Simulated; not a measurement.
Fr LXXV, configuration [Ne] 3s2 3p1.

Calculated with a radial shooting solver on a logarithmic mesh with Libxc functionals: scalar-relativistic Kohn-Sham, SCAN, spin-unpolarised, spherical densities, finite nucleus; meta-GGA in the generalised Kohn-Sham scheme; Fermi nuclear charge, rms radius 5.6951 fm.

Energy parts (Ry):
| part | energy |
|---|---|
| total | -34062.8614 |
| kinetic | 40941.2838 |
| electron-nucleus | -77143.6527 |
| Hartree | 2510.9711 |
| exchange-correlation | -371.4637 |

Orbitals (lengths in bohr, moments of r in powers of bohr; <r^-3> diverges for s and p1/2):
| orbital | occ. | eigenvalue (Ry) | <r^4> | <r^-3> |
|---|---|---|---|---|
| 1s | 2 | -7964.717 | 2.617e-07 | - |
| 2s | 2 | -1852.053 | 0.00003469 | - |
| 2p | 6 | -1643.552 | 0.00002940 | 38680 |
| 3s | 2 | -752.8672 | 0.0009374 | - |
| 3p | 1 | -692.0191 | 0.0009852 | 11110 |

The highest occupied level is 3p at -9415.4 eV. The electron density at the nucleus is 4.455e+06 e/bohr^3 (large components only). The density falls to 0.001 e/bohr^3 at r = 0.45 bohr. For comparison, the ionisation energy in NIST's Atomic Spectra Database is 10070 eV (theoretical). In exact Kohn-Sham theory the highest level is minus the ionisation energy, but local and semilocal functionals leave it too shallow, through self-interaction and a potential that decays too fast; potentials with the right tail come closer.

Beside tabulated values, note that spin-unpolarised runs miss the spin-polarisation part of the exchange energy of open shells, and scalar-relativistic runs lack spin-orbit coupling.

The calculation behind this took 0.04 s (wall time) on one thread (processor not recorded).
